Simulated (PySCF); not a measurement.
## Orbital picture of HAt⁻

PBE0 at R = 2.432 Å; PySCF, scalar-relativistic core potentials, basis sets H def2-SVPD, At def2-SVPD with ECP60. State: ²Σ⁺ (doublet), unpaired electrons σ ↑. Only the outer orbitals are listed, counted within each symmetry, core potentials removing the inner ones.

| spin | orbital | occ. | ε (eV) | on H (%) | main shells (%) |
| --- | --- | --- | --- | --- | --- |
| α | 4σ | 1 | -14.55 | 1 | 100 At s |
| α | 5σ | 1 | -3.70 | 57 | 57 H s, 42 At p |
| α | 3π | 1 | -1.48 | 0 | 100 At p |
| α | 3π | 1 | -1.48 | 0 | 100 At p |
| α | 6σ | 1 | -0.10 | 35 | 53 At p, 29 H s |
| α | 7σ | 0 | 4.53 | -1 | 83 At p, 18 At s |
| α | 4π | 0 | 4.72 | 0 | 100 At p |
| α | 4π | 0 | 4.72 | 0 | 100 At p |
| β | 4σ | 1 | -14.30 | 1 | 99 At s |
| β | 5σ | 1 | -2.06 | 20 | 78 At p, 20 H s |
| β | 3π | 1 | -1.38 | 0 | 100 At p |
| β | 3π | 1 | -1.38 | 0 | 100 At p |
| β | 6σ | 0 | 3.29 | 42 | 37 H s, 28 At s, 18 At p |
| β | 7σ | 0 | 4.72 | -2 | 87 At p, 15 At s |
| β | 4π | 0 | 4.75 | -1 | 101 At p |

Q: Which are the highest filled and the lowest empty level, where do they sit, and how wide is the gap?

A: Highest filled α 6σ at -0.10 eV (in %: 53 At p, 29 H s); lowest empty β 6σ at 3.29 eV (in %: 37 H s, 28 At s, 18 At p); the gap at PBE0 is 3.39 eV. An empty level above zero is unbound, and its energy depends on the basis.

The bond order (Mayer) is 0.59. The ⟨S²⟩ is 0.758. The charge on H (Mulliken, basis-dependent) is -0.14 and the charge on H (Löwdin, basis-dependent) is -0.28. The dipole moment (positive dipole points towards At; it is taken about the centre of mass and depends on that origin) is 2.14 D. The polarisability along the bond is 112.4 bohr³. The polarisability across the bond is 71.1 bohr³.

Shares are Mulliken populations and can fall outside 0 to 100 %.

Spin–orbit coupling is left out. The state is the lowest determinant that a PBE0 search found; another state may lie lower at other levels.
